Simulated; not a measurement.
A set of 12 reactions (ligand exchange), with CCSD(T)/CBS values in kJ/mol:

```tsv
reaction	ΔE
`N[SiH2][AlH][S][SiH3]` + HI → `N[SiH2]I` + `[AlH2][S][SiH3]`	-102.1
`NCB(O)O` + `CC[SeH]` → `CC[Se]B(O)O` + CH₃NH₂	-43.5
`[F][Ga]([F])[SeH]` + CH₃SH → `C[S][Ga]([F])[F]` + H₂Se	16.4
`[OH][Zr]([F])([SH])[Cl]` + `CCO` → `CC[O][Zr]([OH])([F])[Cl]` + H₂S	-54.9
`O[SiH2]OCS` + `BN` → `BN[SiH2]O` + `OCS`	65.4
`[Br][SnH3]` + `CCS` → `CC[S][SnH3]` + HBr	47.6
`C#C[SiH2]C[SiH3]` + HI → `[SiH3]C[SiH2]I` + `C#C`	-54.6
`[OH][GaH][SeH]` + H₂Se → `[SeH][SeH]` + `[OH][GaH2]`	112.7
`C=NB(O)F` + `CNC` → `CN(C)B(O)F` + `C=N`	-46.4
`C=NB(O)F` + H–F → `OB(F)F` + `C=N`	-79.7
`N[SiH2][AlH][TeH]` + `[SiH3]S` → `N[SiH2][AlH][S][SiH3]` + H₂Te	-4.6
`[OH][GeH]([OH])[CH2]F` + NH₃ → `[NH2][GeH]([OH])[CH2]F` + H₂O	23.0
```

Calculated with an electronic-structure code (gas phase, PBE0-D4/def2-TZVP geometries, no zero-point term in ΔE). CBS: MP2 limit from def2 TZ/QZ plus the TZ coupled-cluster correction, frozen cores. This one scheme is used for every species. DFT in def2-TZVPP. B3LYP here is the variant with VWN-RPA as its local correlation; programs differ in this. Elements past krypton have def2 core potentials. For Br, Ga, Ge, I, Se, Sn, Te, Zr outer-core shells are correlated without core-valence functions, which leaves a few kJ/mol of doubt a bond. Scalar relativity is left out up to krypton. One conformer a species, not always the lowest. Close contacts that the SMILES don't draw, and that count in the energies: H···Al 2.00 Å in `N[SiH2][AlH][S][SiH3]`.

Q: Give the mean, mean absolute and largest difference (level minus CCSD(T)/CBS, kJ/mol) for: PBE-D4, r2SCAN-D4, PBE0-D4, B3LYP-D4, ωB97X-V, ωB97M-V, B2PLYP, PBE0, B3LYP, HF/def2-TZVPP, CCSD(T)/def2-TZVPP, MP2/def2-QZVPP, HF/CBS(def2), CCSD/CBS(def2). (Best estimate.)

A: The calculation gave: 
```
             level  mean  mean absolute  largest
            PBE-D4   2.9            6.8     21.9
         r2SCAN-D4   2.1            4.5      8.3
           PBE0-D4   2.3            4.4     15.8
          B3LYP-D4   1.4            3.8    -11.1
           ωB97X-V   0.7            4.1     -7.0
           ωB97M-V   0.3            3.7     -8.7
            B2PLYP   1.7            5.1      7.3
              PBE0   3.2            4.7      9.9
             B3LYP   3.1            7.5     13.0
     HF/def2-TZVPP   1.7           12.3    -35.1
CCSD(T)/def2-TZVPP   1.0            3.3      9.0
    MP2/def2-QZVPP  -1.2            2.7    -10.2
      HF/CBS(def2)   1.4           12.9    -36.6
    CCSD/CBS(def2)   0.1            1.9     -4.8
```

The largest T1 diagnostic in the set is 0.017, for `[OH][Zr]([F])([SH])[Cl]` (customary mark 0.02).

CCSD(T)/CBS is a level of theory with its own doubt, and the functionals carry their triple-zeta basis error, so these figures describe this set and don't rank the functionals.

Wall times of runs on species here (2 to 13 atoms): PBE-D4/def2-TZVPP single point (43 runs), 0.2 to 15 s each on 2 to 4 threads, plus one NVIDIA H100 GPU for 3 of the runs; B97M-V/def2-TZVPP single point (33 runs), 0.45 to 15 s each on 2 to 4 threads, plus one NVIDIA H100 GPU for 2 of the runs; CCSD(T)/def2-QZVPP single point (15 runs), 0.75 to 68 s each on 2 to 4 threads, plus one NVIDIA H100 GPU for 2 of the runs; PBE0-D4/def2-TZVP vibrational analysis (33 runs), 0.8 s to 3.1 min each on 2 to 4 threads, plus one NVIDIA H100 GPU for 2 of the runs. They ran on various AMD EPYC, Arm Neoverse and Intel Xeon processors (where recorded). Some hosts and some GPUs were shared with other jobs. The program was a development build.
